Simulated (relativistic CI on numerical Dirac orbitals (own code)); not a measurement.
Radial Dirac CI calculation of Cm64+.

Command:

```sh
python run_levels.py task.json out
```

Input:

```
atom Cm  Z=96  charge=64  electrons=32
nucleus A=247  rms_radius_fm=5.8153
hamiltonian dirac-coulomb  breit=on  qed=on  c_scale=1
orbitals kli  potential=per-configuration
slater_scale 2
correlation none
mixing on
grid step=0.0125 r_max=2.3
scf mixing=0.4 start=green max_iterations=51 tolerance=2e-08 node_fill=0.05
configurations
  [Ar] 3d10 4s2 4p2
  [Ar] 3d10 4s2 4p 4d
  [Ar] 3d10 4s 4p3
end
```

Output:

```
SCF 1: [Ar] 3d10 4s2 4p2
 iter      energy (Ha)   residual   last orbital (Ha)
    1    -27512.218261   8.33e+00   -223.42731
    2    -27672.493071   4.80e+00   -195.46668
    3    -27749.246646   2.14e-01   -162.47298
    4    -27749.482400   1.20e-01   -162.50009
    5    -27749.540924   9.65e-04   -161.86926
    6    -27749.540901   7.66e-05   -161.87207
    7    -27749.540898   1.05e-05   -161.87173
    8    -27749.540897   1.91e-07   -161.87177
    9    -27749.540897   1.27e-07   -161.87177
   10    -27749.540897   2.44e-10   -161.87177
SCF 2: [Ar] 3d10 4s2 4p 4d
 iter      energy (Ha)   residual   last orbital (Ha)
    1    -27494.957201   8.35e+00   -215.01045
    2    -27656.416461   4.80e+00   -185.18019
    3    -27733.613908   2.17e-01   -150.55152
    4    -27733.862210   1.21e-01   -150.65639
    5    -27733.919846   1.09e-03   -149.98623
    6    -27733.919820   1.06e-04   -149.98995
    7    -27733.919817   9.22e-06   -149.98973
    8    -27733.919816   2.61e-07   -149.98977
    9    -27733.919816   1.72e-07   -149.98977
   10    -27733.919816   8.73e-11   -149.98977
SCF 3: [Ar] 3d10 4s 4p3
 iter      energy (Ha)   residual   last orbital (Ha)
    1    -27495.407523   8.34e+00   -223.42731
    2    -27656.404260   4.80e+00   -195.36973
    3    -27733.415754   2.13e-01   -162.29507
    4    -27733.650693   1.19e-01   -162.33379
    5    -27733.707572   9.55e-04   -161.69937
    6    -27733.707549   8.04e-05   -161.70223
    7    -27733.707546   9.73e-06   -161.70189
    8    -27733.707546   1.81e-07   -161.70193
    9    -27733.707546   1.23e-07   -161.70193
   10    -27733.707546   6.70e-11   -161.70193
orbital energies (Ha): 3s -370.1692  3p1/2 -357.1847  3p3/2 -314.7827  3d3/2 -295.0633  3d5/2 -286.5186  4s -182.4386  4p1/2 -176.6610  4p3/2 -161.8718
configuration averages (Ha): Dirac-Coulomb, Breit, QED
  4s2 4p2                     -27749.540897   41.322988   31.158755
  4s2 4p 4d                   -27733.919816   41.204840   31.129833
  4s 4p3                      -27733.707546   41.345517   31.027460
levels: no., configuration, term, J, E (cm-1), weight
   1 4s2 4p2                3P   0                0.0  0.69
   2 4s2 4p2                3P   1          3061544.2  1.00
   3 4s2 4p2                1D   2          3167388.0  0.64
   4 4s 4p3                 3P*  2          4246172.1  0.45
   5 4s 4p3                 3D*  1          4562369.8  0.30
   6 4s2 4p 4d              3F*  2          4856605.7  0.75
   7 4s2 4p 4d              3D*  1          5407943.6  0.44
   8 4s2 4p 4d              3F*  3          5743950.3  0.54
   9 4s2 4p 4d              3P*  2          5749008.7  0.45
  10 4s2 4p2                3P   2          6314770.6  0.64
  11 4s2 4p2                1S   0          6543674.7  0.69
  12 4s 4p3                 3D*  2          7233169.0  0.51
  13 4s 4p3                 3D*  3          7431752.8  0.92
  14 4s 4p3                 3P*  0          7547710.1  0.86
lowest total energy -27696.238057 Ha
end: converged
```

Against the reference input this run has: Slater scale 2. The reference run ends at -27696.343848 Ha with Breit and QED terms. The iteration limit was 51 against 150. This setting is bad on purpose; its numbers may not be properties of the ion.
